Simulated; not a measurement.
Reactions of CH₆SeSn (`[CH3][SnH2][SeH]`).

Isolated molecules relaxed with PBE0-D4/def2-TZVP; ΔE leaves out vibrations. CBS: MP2 limit from def2 TZ/QZ plus the TZ coupled-cluster correction, frozen cores. This one scheme is used for every species. DFT in def2-TZVPP. def2 core potentials past Kr. For Br, Se, Sn outer-core shells are correlated without core-valence functions, which leaves a few kJ/mol of doubt a bond. Scalar relativity is left out up to krypton. One conformer a species, not always the lowest.

```csv
reaction,CCSD(T)/CBS(def2) (kJ/mol)
`[CH3][SnH2][SeH]` + `[SiH3][SeH]` → `[SeH][SiH2][SeH]` + `[CH3][SnH3]`,21
`[CH3][SnH2][SeH]` + `N[SiH2]C[SiH2]Cl` → `[CH3][SnH2][SiH2]Cl` + `N[SiH2]C[SeH]`,?
`[CH3][SnH2][SeH]` + `CO[SiH2]S[SiH2]O` → `CO[SiH2]S[SiH2]OC` + `[SeH][SnH3]`,108
`[CH3][SnH2][SeH]` + `C[CH2][AlH2]` → `C[CH2][AlH][SeH]` + `[CH3][SnH3]`,?
`[CH3][SnH2][SeH]` + `O[SiH2][SiH2]Br` → `[CH3][SnH2][SiH2]O` + `[SeH][SiH2]Br`,2
`[CH3][SnH2][SeH]` + CH₃NH₂ → `CNC` + `[SeH][SnH3]`,64
`[CH3][SnH2][SeH]` + `COC` → `COC[SeH]` + `[CH3][SnH3]`,123
`[CH3][SnH2][SeH]` + `COBO` → `C[O][SnH]([CH3])[SeH]` + `BO`,107
`[CH3][SnH2][SeH]` + `C=C(Cl)[SiH2]S` → `[CH3][SnH2][SiH2]S` + `C=C(Cl)[SeH]`,?
`[CH3][SnH2][SeH]` + `C=CS[SiH3]` → `[SeH][SnH3]` + `C=C(C)S[SiH3]`,21
```

Question: Fill in the missing values. (An estimate is asked.)

Answer: the program gave: `[CH3][SnH2][SeH]` + `N[SiH2]C[SiH2]Cl` → `[CH3][SnH2][SiH2]Cl` + `N[SiH2]C[SeH]`: +115.6 kJ/mol; `[CH3][SnH2][SeH]` + `C[CH2][AlH2]` → `C[CH2][AlH][SeH]` + `[CH3][SnH3]`: -50.4 kJ/mol; `[CH3][SnH2][SeH]` + `C=C(Cl)[SiH2]S` → `[CH3][SnH2][SiH2]S` + `C=C(Cl)[SeH]`: +110.0 kJ/mol.

Largest T1 diagnostic: 0.014, for `BO`.

Wall times of runs on species here (5 to 17 atoms): PBE0-D4/def2-TZVPP single point (27 runs), 0.65 to 6 s each on 2 to 4 threads, plus one NVIDIA H100 GPU for 3 of the runs; CCSD(T)/def2-TZVPP single point (27 runs), 2.5 s to 5.6 min each on 2 to 4 threads, plus one NVIDIA H100 GPU for 3 of the runs. They ran on various AMD EPYC and Arm Neoverse processors (where recorded). Some hosts and some GPUs were shared, so the times are rough. The program was a development build.
